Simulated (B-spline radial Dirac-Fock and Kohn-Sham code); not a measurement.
## Run log: Li

ΔSCF core binding energies without Breit or QED terms, calculated with an atomic code on a B-spline grid. Keys: rel is the Hamiltonian (dirac, or spin-free x2c and nr, where L3 and M5 stand for the whole 2p and 3d shells), method is hf or an exchange,correlation pair (spin-unpolarised, also for the hole states), nuc the nuclear model, radius_factor scales its radius, rmax is the box in bohr, h the logarithmic mesh step, order the B-spline order, points the quadrature points per cell, c_factor scales the speed of light, and damp, ndamp, maxit and tol steer the iteration. The run stops when the commutator error falls below 10·tol·max(1, Z/10), or the numerical noise floor, and the energy has settled to about 1e-8 Ha; the virial ratio is −V/T.

Input (task.json):

```json
{"items": [{"Z": 3, "q": 0, "cfg": [[1, 0, 2], [2, 0, 1]], "A": 7, "rrms": 2.444, "do": "settings", "holes": ["K", "L3", "M5"],
  "settings": [{"rel": "dirac", "method": "hf", "nuc": "sphere", "radius_factor": 1.0, "rmax": 60.0, "h": 0.5, "order": 8, "points": 10, "c_factor": 1.0, "maxit": 60, "damp": 0.5, "ndamp": 3, "tol": 1e-08}]}]}
```

Command: `python xray2_run.py task.json out`

Ground-state iterations:

```
iter   energy (Ha)        error
   1       -7.29886890  1.81e-01
   2       -7.43319328  1.21e-02
   3       -7.43344675  6.09e-03
   4       -7.43350976  3.10e-03
   5       -7.43353162  1.89e-04
   6       -7.43353168  7.05e-06
   7       -7.43353168  7.64e-08
```

The ground state converged in 7 iterations, with total energy -7.43353 Ha, virial ratio 1.99978 and highest orbital energy -5.34 eV. Holes are computed only in closed shells, and unreliable hole states are left out.
